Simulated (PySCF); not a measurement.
Here is a job for PySCF.
```python
from pyscf import gto, scf
from pyscf.hessian import thermo

mol = gto.M(
    atom='''
O    -0.03307425    0.01571555    0.66501250
C     0.02664184   -0.01265913   -0.53567831
H     0.02697616    0.94458774   -1.07718863
H     0.07776679   -0.99435738   -1.02884148
''',
    basis='def2-svp',
    charge=1,
    spin=1,
    verbose=3,
)

mf = scf.UHF(mol)
mf.kernel()
hess = mf.Hessian().kernel()
freq = thermo.harmonic_analysis(mf.mol, hess)
print('frequencies / cm-1', freq['freq_wavenumber'].round(1))
th = thermo.thermo(mf, freq['freq_au'], 298.15, 101325)
thermo.dump_thermo(mf.mol, th)
```

Problem. What does this run give for the HOMO energy, harmonic frequencies (imaginary ones negative), zero-point energy?

Solution. 
The HOMO energy is -24.31 eV, the harmonic frequencies (imaginary ones negative) is 1045, 1251, 1439, 1760, 3129, 3287 cm⁻¹ and the zero-point energy is 17.0 kcal/mol.

These values belong to the state on which the SCF converged, which isn't shown to be the lowest.
